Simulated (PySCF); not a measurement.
Species: Hf(C5H4OH)Cl3, C5H5Cl3HfO (singlet state).
Bonds: Hf1–C2, Hf1–C4, Hf1–C5, Hf1–C6, Hf1–C7, Hf1–Cl13, Hf1–Cl14, Hf1–Cl15, C2–O3, C2–C4, C2–C7, C4–C5, C5–C6, C6–C7. Hydrogens: H8 on O3; H9 on C4; H10 on C5; H11 on C6; H12 on C7.

The closed-shell ground state was solved at several levels (PySCF, density fitting, gas phase). Isolated species at its PBE0-D3(BJ)/def2-SVP geometry, gas phase. Atoms past krypton carry effective core potentials; spin–orbit coupling is left out.

```tsv
level	basis functions	HOMO (eV)	LUMO (eV)	gap (eV)	dipole (D)
PBE0/pcSseg-1 (def2-TZVP on Hf)	239	-7.49	-1.78	5.71	4.02
B3LYP/pcSseg-1 (def2-TZVP on Hf)	239	-7.23	-1.94	5.29	3.93
```

Task: Estimate the row for B3LYP/def2-SVPD, a basis of 279 functions; the other rows only guide the guess.

Result: HOMO -7.26 eV, LUMO -2.04 eV, gap 5.22 eV, dipole 3.92 D.

Task: Over all these levels, which gives the widest orbital gap and which the narrowest?

Result: PBE0/pcSseg-1 (def2-TZVP on Hf) (global hybrid, 25 % exact exchange) has the widest, 5.71 eV, and B3LYP/def2-SVPD (global hybrid, 20 % exact exchange) the narrowest, 5.22 eV. Functional and basis both differ between the two, so the spread mixes both effects.

Task: How far do the dipole and the HOMO energy spread over the levels?

Result: The dipole runs from 3.92 to 4.02 D (mean 3.96 D) and the HOMO from -7.49 to -7.23 eV.

Wall-clock times with 15 atoms in the input: B3LYP/pcSseg-1 Hf:def2-TZVP NMR shielding, 65 s; PBE0/pcSseg-1 Hf:def2-TZVP NMR shielding, 75 s; TDDFT B3LYP/def2-SVPD, 7 min. They ran on one thread of Arm Neoverse V1. The times give a sense of scale, and aren't a controlled comparison. The hosts were shared, so the times are rough.
